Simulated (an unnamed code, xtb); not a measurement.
**C2H2FSe−: which of two isomers lies lower**

Structure I is `F/C=C/[Se-]`, a singlet and structure II is `F/C=C\[Se-]`, a singlet. Both are isolated ions in the gas phase, relaxed with PBE0-D3(BJ)/def2-SVPD.

Runs give these differences E(II) − E(I): GFN2-xTB +6.69 kcal/mol; HF/STO-3G +0.10 kcal/mol (at GFN2-xTB geometries); r2SCAN-D4/def2-SVPD +0.31 kcal/mol (at GFN2-xTB geometries).

Problem. Estimate E(II) − E(I) at the level CCSD(T)/def2-SVPD + ΔMP2/def2-TZVPPD.

Solution. Calculated at CCSD(T)/def2-SVPD + ΔMP2/def2-TZVPPD: E(II) − E(I) = +1.19 kcal/mol, so structure I lies lower.

The same difference at several levels:

| level | geometry | E(II) − E(I) (kcal/mol) | departure from the last row (kcal/mol) | job, with rough time for the two |
| --- | --- | --- | --- | --- |
| GFN2-xTB | GFN2-xTB | +6.69 | +5.50 | optimisation |
| HF/STO-3G | GFN2-xTB | +0.10 | −1.10 | single point, 0.28 s |
| r2SCAN-D4/def2-SVPD | GFN2-xTB | +0.31 | −0.88 | single point, 4.2 s |
| PBE0-D3(BJ)/def2-SVPD | PBE0-D3(BJ)/def2-SVPD | +0.95 | −0.24 | optimisation, 37 s |
| HF/def2-SVPD | PBE0-D3(BJ)/def2-SVPD | +1.44 | +0.25 | part of the CCSD(T) run |
| MP2/def2-SVPD | PBE0-D3(BJ)/def2-SVPD | +1.10 | −0.09 | part of the CCSD(T) run |
| CCSD(T)/def2-SVPD | PBE0-D3(BJ)/def2-SVPD | +1.44 | +0.25 | single point |
| CCSD(T)/def2-SVPD + ΔMP2/def2-TZVPPD | PBE0-D3(BJ)/def2-SVPD | +1.19 |  | single point, 55 s |

As drawn, both hold the same kinds of bond in the same numbers.

HF/STO-3G, r2SCAN-D4/def2-SVPD find them nearly level. The largest departure from CCSD(T)/def2-SVPD + ΔMP2/def2-TZVPPD is that of GFN2-xTB, 5.50 kcal/mol. The last row adds to CCSD(T) the change of the MP2 difference between the two basis sets, here −0.25 kcal/mol.

With harmonic frequencies from PBE0-D3(BJ)/def2-SVPD (ideal gas, rigid rotor, one conformer each, 298.15 K, 1 atm): the zero-point term adds +0.27 kcal/mol; ΔH is +1.31 and ΔG +1.35 kcal/mol.

The correlated steps freeze 12 core orbitals; the filled d shell of Se is correlated, in a basis made for valence electrons. Run with the unnamed code, xtb 6.7.1; the last row on 2 threads of Arm Neoverse V1 on a shared host.
